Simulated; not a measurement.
Results of a calculation; reference values are marked as such.
Ionisation of the actinium ion Ac2+, [Rn] 7s1, to [Rn] as the strength of local exchange is varied. Level of theory: Dirac Kohn-Sham, Slater X-alpha exchange (alpha = 2/3 is LDA exchange), no correlation, spin-unpolarised, spherical densities, point nucleus (a radial shooting solver on a logarithmic mesh with Libxc functionals).

alpha  E(Ac2+) (hartree)  exchange (hartree)  IE (eV)  -e of the level emptied (eV)  <r> of it (bohr)
0.574        -25703.5990           -367.2135   16.201                13.377 (7s1/2)             3.810
0.579        -25706.7980           -370.4577   16.233                13.409 (7s1/2)             3.806
0.667        -25763.1632           -427.6838   16.797                13.976 (7s1/2)             3.736
0.794        -25844.7229           -510.6998   17.627                14.815 (7s1/2)             3.640
0.83         -25867.8882           -534.3239   17.866                15.057 (7s1/2)             3.613
0.843        -25876.2584           -542.8649   17.952                15.145 (7s1/2)             3.604
1.023        -25992.4269           -661.6689   19.170                16.385 (7s1/2)             3.480
x            -25699.1212           -362.6730   16.157                13.332 (7s1/2)             3.815

Which alpha was used in the last row?

Answer. alpha = 0.567. NIST Atomic Spectra Database: 17.44 eV (semi-empirical). The Delta-SCF value meets it near alpha = 0.76. Spin polarisation and multiplet splitting are left out, so open shells lie too high by an amount that depends on their filling.

Beside tabulated values, note that spin-unpolarised runs miss the spin-polarisation part of the exchange energy of open shells.

Time and hardware: 16 timed runs behind this needed 0.23 to 0.26 s of wall time each (median 0.25 s), on one thread (processor not recorded).
